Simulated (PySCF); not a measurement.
C₃H₃, SMILES [C]([CH2+])[CH] (connectivity only; charge and spin as stated), charge +1, multiplicity 1. Atoms are numbered in the order given.

```xyz
6

C      0.0000     0.0000    -1.2363
C      0.0000     0.0000     0.1048
C      0.0000     0.0000     1.3286
H      0.0000     0.9363    -1.7925
H      0.0000    -0.9363    -1.7925
H      0.0000     0.0000     2.4025
```
Charge +1, spin multiplicity 1.

Geometry optimised at B3LYP-D3(BJ)/def2-TZVP.

Level of theory: M06-2X/def2-TZVPD (PySCF).

Mulliken values depend strongly on the basis, most of all with diffuse functions as here. ESP charges are fitted to the potential on shells at 1.4 to 2.0 van der Waals radii. Atomic charges (e):

```json
[
 {"atom": "C1", "IAO": "0.04", "ESP fit": "0.16", "Mulliken": "-0.08", "meta-Löwdin": "…"},
 {"atom": "C2", "IAO": "0.01", "ESP fit": "0.07", "Mulliken": "0.12", "meta-Löwdin": "0.01"},
 {"atom": "C3", "IAO": "0.14", "ESP fit": "-0.01", "Mulliken": "-0.08", "meta-Löwdin": "0.17"},
 {"atom": "H4", "IAO": "0.26", "ESP fit": "0.21", "Mulliken": "0.28", "meta-Löwdin": "…"},
 {"atom": "H5", "IAO": "0.26", "ESP fit": "0.21", "Mulliken": "0.28", "meta-Löwdin": "…"},
 {"atom": "H6", "IAO": "0.29", "ESP fit": "0.36", "Mulliken": "0.47", "meta-Löwdin": "…"}
]
```

**Question.** Some entries are withheld; supply them. (An estimate is asked for; the answer gives what the named calculation found.)

**Answer.** 
- C1, meta-Löwdin: 0.11
- H4, meta-Löwdin: 0.23
- H5, meta-Löwdin: 0.23
- H6, meta-Löwdin: 0.25
